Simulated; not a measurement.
## One elementary step

Start structure (CH8NOSi, doublet), relaxed at PBE0-D4/def2-TZVP:

```tsv
atom	x (Å)	y (Å)	z (Å)
H1	-1.2024	-0.0937	0.7688
N2	-0.6305	-0.2691	1.5848
Si3	1.0748	-0.2394	1.4259
O4	-1.6860	0.1768	-1.3221
C5	-0.5837	0.4782	-2.0536
H6	-1.0602	-0.9454	2.1948
H7	1.4720	1.0632	0.8243
H8	1.6789	-0.3845	2.7758
H9	1.6748	-1.2997	0.5552
H10	0.0905	1.1812	-1.5427
H11	-0.0156	-0.4705	-2.1339
H12	-0.8127	0.8027	-3.0774
```

The step: SiNH₅ ([NH2][SiH3]) + CH₃O ([CH3][O]) → SiNH₄ ([NH][SiH3]) + CH₄O ([CH3][OH]); bonds formed: H1–O4; bonds broken: H1–N2. Computed with an electronic-structure code (basis: def2-TZVPP and def2-QZVPP); correlated methods freeze the cores; orbitals are unrestricted. Extrapolation: Hartree–Fock as exp(−7.88 √X), correlation as X^−2.97. Energies below are by CCSD(T) at an estimated basis limit (MP2 extrapolated from triple and quadruple zeta, plus CCSD(T) − MP2 in triple zeta).

Problem. What are the electronic barrier and the energy of the step, from the start structure to the end structure? (An estimate is asked for; the value comes from the calculation.)

Solution. Computed: Barrier 0.645 eV; step energy 0.113 eV (uphill); reverse barrier, their difference, 0.531 eV. Barrier and step energy count from the start structure, the reverse barrier from the end structure.

The saddle point: One imaginary mode of 1631i cm⁻¹.
| pair | start (Å) | saddle (Å) | end (Å) |
| --- | --- | --- | --- |
| H1–O4 | 2.16 | 1.16 | 0.97 |
| H1–N2 | 1.01 | 1.25 | 1.96 |

Zero-point energy (harmonic, PBE0-D4): ZPE is 2.401 eV at the start and 2.324 eV at the saddle, so the barrier goes from 0.645 to 0.568 eV.

T1 diagnostic: at most 0.028. ⟨S²⟩ of the unrestricted Hartree–Fock references: 0.76 to 0.79 (a pure state has 0.75).

Radical steps of this kind take place in plasma deposition and etching.

Labels in which every atom is bracketed show which atoms are joined, not bond orders.

For scale, one of the runs: CCSD(T)/def2-TZVPP, 247 basis functions, launched by `dft run in.yaml --threads 8 --pin off --events-out ev --progress --plain --max-ram 19148MiB`. Hardware: 8 CPU threads of an AMD EPYC 9R45, shared host. Wall time 92 s; peak host memory 14 GiB.
